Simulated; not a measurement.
All-electron atom: Te in [Kr] 4d10 5s2 5p4.

Method: scalar-relativistic Kohn-Sham, LDA (Slater exchange, Perdew-Wang correlation), spin-polarised, spherical densities, finite nucleus; open shells are filled with parallel spins first (spin-orbit coupling, left out, can overturn this in heavy ions); Fermi nuclear charge, rms radius 4.7423 fm; computed with a radial shooting solver on a logarithmic mesh with Libxc functionals.

Energy parts (hartree):
part                        energy
total                  -6788.65984
kinetic                 7110.51703
electron-nucleus      -16427.27887
Hartree                 2697.96201
exchange-correlation    -169.86001

Orbitals (lengths in bohr, moments of r in powers of bohr; r(max) is where P^2 peaks):
| orbital | occ. | eigenvalue (hartree) | <r^2> | <r^4> | r(max) |
|---|---|---|---|---|---|
| 1s up | 1 | -1160.948 | 0.001050 | 2.880e-06 | 0.01796 |
| 1s down | 1 | -1160.946 | 0.001050 | 2.880e-06 | 0.01796 |
| 2s up | 1 | -178.0674 | 0.01697 | 0.0004941 | 0.1015 |
| 2s down | 1 | -178.0663 | 0.01697 | 0.0004941 | 0.1015 |
| 2p up | 3 | -159.9513 | 0.01341 | 0.0003560 | 0.08124 |
| 2p down | 3 | -159.9497 | 0.01341 | 0.0003560 | 0.08124 |
| 3s up | 1 | -35.41535 | 0.1190 | 0.02155 | 0.2930 |
| 3s down | 1 | -35.41349 | 0.1190 | 0.02155 | 0.2930 |
| 3p up | 3 | -29.52464 | 0.1192 | 0.02265 | 0.2865 |
| 3p down | 3 | -29.52262 | 0.1192 | 0.02265 | 0.2865 |
| 3d up | 5 | -20.58828 | 0.1045 | 0.02001 | 0.2376 |
| 3d down | 5 | -20.58640 | 0.1045 | 0.02001 | 0.2376 |
| 4s up | 1 | -6.02524 | 0.6615 | 0.6483 | 0.7006 |
| 4s down | 1 | -6.02117 | 0.6612 | 0.6471 | 0.7007 |
| 4p up | 3 | -4.19591 | 0.7705 | 0.9130 | 0.7375 |
| 4p down | 3 | -4.19132 | 0.7694 | 0.9088 | 0.7375 |
| 4d up | 5 | -1.53342 | 1.119 | 2.214 | 0.8110 |
| 4d down | 5 | -1.52541 | 1.110 | 2.164 | 0.8107 |
| 5s up | 1 | -0.58009 | 4.902 | 37.63 | 1.789 |
| 5s down | 1 | -0.54141 | 4.906 | 38.14 | 1.778 |
| 5p up | 3 | -0.24030 | 8.072 | 111.0 | 2.158 |
| 5p down | 1 | -0.20224 | 8.485 | 127.2 | 2.158 |

The highest occupied level is 5p down at -5.503 eV. Spin moment in Bohr magnetons: 2. The electron density at the nucleus is 2.34e+05 e/bohr^3 (large components only).

Time and hardware: the run behind this took 0.21 s of wall time on one thread (processor not recorded).
